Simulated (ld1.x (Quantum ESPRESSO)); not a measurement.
Pd (Z = 46) ultrasoft: all-electron and pseudo phase curves

| Property | Result |
| --- | --- |
| Element | Pd |
| Generator | ld1.x (Quantum ESPRESSO) 7.5 |
| Type | ultrasoft |
| Functional | PBE |
| Relativity | scalar-relativistic |
| Frozen core | [Ar] 3d10 4s2 |
| Valence charge | 16 |
| Reference configuration | 4p6 4d10 5s0 5p0 |
| Partial waves | 5s (bound, empty): rcut 2.80, rcutus 3.05 bohr; 5s channel at 3 Ry: rcut 2.80, rcutus 3.05 bohr; 4p (bound): rcut 1.40, rcutus 1.45 bohr; 5p (bound, empty): rcut 1.40, rcutus 1.45 bohr; 4d (bound): rcut 1.15, rcutus 1.30 bohr; 4d channel at 0.8 Ry: rcut 1.15, rcutus 1.30 bohr |
| Local potential | all-electron potential smoothed inside 1.40 bohr (lloc = -1) |
| Core correction | none |
| Augmentation charge | PSQ, inside the norm-conserving radii |

The phase is arctan(r·u′/u) with u = r·R(r), unwrapped; energies in Ry, scanned from -6 to 5 Ry. A pole is an energy at which the radial function vanishes at the test radius. The pseudo phase is shifted by a multiple of π to meet the all-electron one at the reference energy, and phase errors are pseudo minus all-electron; the curves can meet again beyond the range given. Levels narrower than the energy grid can be missing from the lists of poles. n/a: not evaluated, since a narrow level or a reset projector energy made the automatic matching unsafe.

Problem. For each channel, where are the poles, and over which energies does the pseudopotential scatter like the atom?

Solution.

| channel | radius (bohr) | reference energy (Ry) | poles, all-electron | poles, pseudo | unbroken range about the reference energy with phases within 0.05 rad | phase error 1 Ry above the reference energy (rad) |
| --- | --- | --- | --- | --- | --- | --- |
| s | 3.29 | -0.24 | 0.69 | 0.70 | the whole range | +0.002 |
| p | 3.29 | -0.02 | 1.53 | 1.53 | n/a | n/a |
| d | 3.29 | -0.30 | -0.20, 3.17 | -0.20, 3.17 | the whole range | +0.000 |

The ghost test of this file was not conclusive. Its overlap operator is not positive definite in a basis up to 400 Ry (lowest eigenvalue s -0.24), so the file is unfit for use: the generalised eigenproblem breaks down once the basis is large enough, and its test numbers describe a broken file.

Phases in the d channel:

```tsv
E (Ry)	all-electron	pseudo
-6.00	1.449	1.449
-5.74	1.446	1.446
-5.48	1.443	1.443
-5.22	1.440	1.440
-4.96	1.437	1.437
-4.70	1.433	1.433
-4.44	1.430	1.430
-4.18	1.425	1.425
-3.92	1.421	1.421
-3.66	1.416	1.416
-3.40	1.411	1.411
-3.14	1.404	1.404
-2.88	1.397	1.397
-2.62	1.389	1.389
-2.36	1.380	1.380
-2.10	1.369	1.369
-1.84	1.357	1.357
-1.58	1.340	1.340
-1.32	1.319	1.319
-1.06	1.288	1.288
-0.80	1.235	1.235
-0.54	1.084	1.084
-0.28	-1.272	-1.272
-0.02	-1.758	-1.758
0.24	-1.872	-1.872
0.50	-1.980	-1.980
0.76	-2.143	-2.143
1.02	-2.470	-2.470
1.28	-3.187	-3.187
1.54	-3.945	-3.945
1.80	-4.299	-4.299
2.06	-4.465	-4.465
2.32	-4.559	-4.560
2.58	-4.621	-4.621
2.84	-4.667	-4.667
3.10	-4.703	-4.703
3.36	-4.735	-4.735
3.62	-4.764	-4.765
3.88	-4.795	-4.795
4.14	-4.828	-4.828
4.40	-4.867	-4.868
4.66	-4.920	-4.921
4.92	-5.000	-5.001
```

Run time: the run behind this needed 2.8 s on one thread (processor not recorded).
